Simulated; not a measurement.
Results of a calculation; reference values are marked as such.
Trend from Ne2+ to Rn2+: ionisation energy by Delta-SCF between NIST ground configurations, and size. Level of theory: Dirac Kohn-Sham, PBE, spin-unpolarised, spherical densities, point nucleus; open shells fill j = l - 1/2 first (a radial shooting solver on a logarithmic mesh with Libxc functionals).

Ne2+: configuration [He] 2s2 2p4; IE (eV) 67.366; NIST (eV) 63.423; kind exp.; -e(HOMO) (eV) 54.763 (2p3/2); outermost 2s1/2; <r> outermost (bohr) 0.829; r at 0.001 e/bohr^3 (bohr) 2.38
Ar2+: configuration [Ne] 3s2 3p4; IE (eV) 42.484; NIST (eV) 40.74; kind semi-emp.; -e(HOMO) (eV) 35.329 (3p3/2); outermost 3p3/2; <r> outermost (bohr) 1.47; r at 0.001 e/bohr^3 (bohr) 3.19
Kr2+: configuration [Ar] 3d10 4s2 4p4; IE (eV) 36.727; NIST (eV) 35.84; kind exp.; -e(HOMO) (eV) 30.656 (4p3/2); outermost 4p3/2; <r> outermost (bohr) 1.75; r at 0.001 e/bohr^3 (bohr) 3.48
Xe2+: configuration [Kr] 4d10 5s2 5p4; IE (eV) 31.087; NIST (eV) 31.05; kind semi-emp.; -e(HOMO) (eV) 26.042 (5p3/2); outermost 5p3/2; <r> outermost (bohr) 2.12; r at 0.001 e/bohr^3 (bohr) 3.86
Rn2+: configuration [Hg] 6p4; IE (eV) 28.110; NIST (eV) 29; kind semi-emp.; -e(HOMO) (eV) 23.482 (6p3/2); outermost 6p3/2; <r> outermost (bohr) 2.33; r at 0.001 e/bohr^3 (bohr) 3.99

Reference values: NIST Atomic Spectra Database (exp. = measured, semi-emp. = semi-empirical, theory = theoretical value adopted there). Spin polarisation and multiplet splitting are left out, so open shells lie too high by an amount that depends on their filling.

Beside tabulated values, note that spin-unpolarised runs miss the spin-polarisation part of the exchange energy of open shells.

Run times: 10 timed runs behind this took 0.06 to 0.28 s of wall time each (median 0.15 s), on one thread (processor not recorded).
